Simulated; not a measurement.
Relaxation of CH₁₀B₃NSi (16 atoms, charge 0, multiplicity 1), to a largest force component of 0.02 eV/Å in at most 40 steps.

Theory: RKS r2SCAN/STO-3G.

```xyz
16
Properties=species:S:1:pos:R:3
B 2.085 -1.224 0.635
C 1.645 0.073 -0.272
B 0.061 0.050 -0.637
B -0.434 -1.030 -1.728
Si -1.119 1.305 0.198
N -2.362 0.434 1.141
H 1.564 -1.327 1.689
H 2.867 -1.946 0.226
H 1.896 1.017 0.335
H 2.244 0.068 -1.186
H 0.206 -1.812 -2.228
H -1.642 -1.040 -1.965
H -0.419 2.217 1.109
H -1.799 2.135 -0.806
H -1.861 -0.111 1.905
H -2.955 1.168 1.628
```

**Question.** Where does it end, and by what steps?

**Answer.** It did not converge within its limit. Limits of this set-up: minimal basis. After 39 steps the energy has fallen by 2.081 eV; H11 moved furthest, 2.16 Å. Joined: B1–B3 (2.71 → 1.81 Å), B1–B4 (3.46 → 1.76 Å).

```tsv
step	energy less start (eV)	largest force component (eV/Å)	accepted
0	0.0000	3.739	yes
2	-0.5122	1.064	yes
4	-0.7002	0.884	yes
6	-0.9646	0.901	yes
8	-1.2597	0.416	yes
10	-1.3730	0.606	yes
12	-1.4179	0.240	yes
14	-1.4282	0.202	yes
16	-1.4345	0.103	yes
18	-1.4384	0.134	yes
20	-1.4489	0.136	yes
22	-1.4560	0.265	yes
24	-1.4730	0.318	yes
26	-1.4765	0.625	yes
28	-1.5838	0.684	yes
30	-1.7274	0.662	yes
32	-1.7776	0.677	yes
34	-1.8925	0.358	yes
36	-1.8747	2.100	no
38	-2.0650	0.362	yes
39	-2.0807	0.376	yes
```

```xyz
16
Properties=species:S:1:pos:R:3
B 1.764 -1.025 0.042
C 1.935 0.458 -0.323
B 0.399 0.164 -0.060
B 0.179 -1.425 -0.607
Si -1.104 1.296 0.467
N -2.661 0.427 0.310
H 2.100 -1.570 1.016
H 1.463 -1.824 -0.957
H 2.506 1.138 0.318
H 2.042 0.728 -1.389
H -0.397 -2.372 -0.233
H -0.178 -0.947 -1.652
H -0.815 1.800 1.808
H -1.191 2.454 -0.400
H -2.650 -0.376 0.996
H -3.415 1.051 0.709
```

Time of the run: 110 s on 1 thread of INTEL(R) XEON(R) PLATINUM 8581C CPU @ 2.30GHz (Emerald Rapids) (shared host), peak memory 0.17 GiB.
